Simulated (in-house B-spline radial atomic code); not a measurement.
Whole-atom quantities along the 69-electron series, configuration [Xe] 4f14 5d1. Breit and QED terms are first order and not part of the total energy; the density at the nucleus is averaged over the nuclear charge. Computed with a B-spline radial code for spherical atoms: Dirac-Hartree-Fock, average of the configuration, finite nuclei.

For ions that NIST doesn't list, the configuration is carried over from the isoelectronic series.

| ion | Z | E/Z² (Eh) | Σ<r²> (bohr²) | n(0)/Z³ (bohr⁻³) | Lamb diamagnetic shielding (ppm) | repulsion over attraction | Breit energy (eV) | vacuum polarisation (eV) | Dirac less non-relativistic energy (Eh) |
| --- | --- | --- | --- | --- | --- | --- | --- | --- | --- |
| Cf29+ | 98 | -3.4063 | 7.6468 | 9.4332 | 15170.3 | 0.11266 | 1251.14 | -317.96 | -3242.12 |
| Es30+ | 99 | -3.4258 | 7.3699 | 9.9458 | 15450.1 | 0.11129 | 1299.1 | -338.85 | -3408.05 |
| Fm31+ | 100 | -3.4454 | 7.1076 | 10.459 | 15735.4 | 0.10993 | 1348.57 | -361.04 | -3581.22 |
| Md32+ | 101 | -3.4652 | 6.8589 | 11.041 | 16027.2 | 0.10856 | 1399.65 | -384.88 | -3762.49 |
| No33+ | 102 | -3.4851 | 6.6228 | 11.663 | 16325.4 | 0.1072 | 1452.38 | -410.39 | -3951.96 |
| Lr34+ | 103 | -3.5052 | 6.3984 | 12.265 | 16629.7 | 0.10585 | 1506.76 | -437.39 | -4149.48 |
| Rf35+ | 104 | -3.5255 | 6.1849 | 12.972 | 16941.9 | 0.1045 | 1562.96 | -466.58 | -4356.43 |
| Db36+ | 105 | -3.546 | 5.9816 | 13.729 | 17261.7 | 0.10314 | 1621.01 | -497.85 | -4572.76 |
| Sg37+ | 106 | -3.5667 | 5.7878 | 14.54 | 17589.5 | 0.10179 | 1680.96 | -531.36 | -4798.9 |
| Bh38+ | 107 | -3.5877 | 5.6029 | 15.409 | 17925.9 | 0.10044 | 1742.91 | -567.3 | -5035.31 |
| Hs39+ | 108 | ? | ? | ? | ? | ? | ? | ? | ? |
| Mt40+ | 109 | -3.6303 | 5.2576 | 17.262 | 18625 | 0.097747 | 1873 | -646.81 | -5540.18 |
| Ds41+ | 110 | -3.652 | 5.0962 | 18.261 | 18988.8 | 0.096403 | 1941.34 | -690.83 | -5809.73 |
| Rg42+ | 111 | ? | ? | ? | ? | ? | ? | ? | ? |
| Cn43+ | 112 | -3.6965 | 4.7938 | 20.614 | 19751 | 0.093703 | 2085.3 | -789.76 | -6387.6 |
| Fl45+ | 114 | -3.7425 | 4.5159 | 23.289 | 20560.7 | 0.091001 | 2239.51 | -904.03 | -7019.6 |
| Mc46+ | 115 | ? | ? | ? | ? | ? | ? | ? | ? |
| Lv47+ | 116 | -3.79 | 4.2598 | 26.438 | 21425.7 | 0.088287 | 2405.11 | -1037.03 | -7712.28 |
| Ts48+ | 117 | -3.8145 | 4.1392 | 28.214 | 21881.3 | 0.086924 | 2492.56 | -1111.62 | -8083.37 |
| Og49+ | 118 | -3.8395 | 4.0233 | 30.132 | 22353.6 | 0.085557 | 2583.32 | -1192.18 | -8472.05 |

Problem. Fill in the row of Hs39+.

Solution. E/Z² (Eh): -3.6089; Σ<r²> (bohr²): 5.4263; n(0)/Z³ (bohr⁻³): 16.373; Lamb diamagnetic shielding (ppm): 18271.7; repulsion over attraction: 0.099088; Breit energy (eV): 1806.96; vacuum polarisation (eV): -606.04; Dirac less non-relativistic energy (Eh): -5282.76.

Problem. Fill in the row of Rg42+.

Solution. E/Z² (Eh): -3.6741; Σ<r²> (bohr²): 4.9417; n(0)/Z³ (bohr⁻³): 19.424; Lamb diamagnetic shielding (ppm): 19364.6; repulsion over attraction: 0.095051; Breit energy (eV): 2012.12; vacuum polarisation (eV): -738.67; Dirac less non-relativistic energy (Eh): -6092.44.

Problem. Fill in the row of Mc46+.

Solution. E/Z² (Eh): -3.7661; Σ<r²> (bohr²): 4.3853; n(0)/Z³ (bohr⁻³): 24.843; Lamb diamagnetic shielding (ppm): 20986.6; repulsion over attraction: 0.089643; Breit energy (eV): 2320.87; vacuum polarisation (eV): -968.3; Dirac less non-relativistic energy (Eh): -7358.41.

Problem. With what power of Z does the column «Breit energy (eV)» change over this range?

Solution. A fit of the logarithm of its size against log Z from Z = 98 to 118 has slope 3.90.

Run times: 40 timed runs behind this took 0.07 to 1.9 s of wall time each (median 0.47 s), on one thread (processor not recorded).
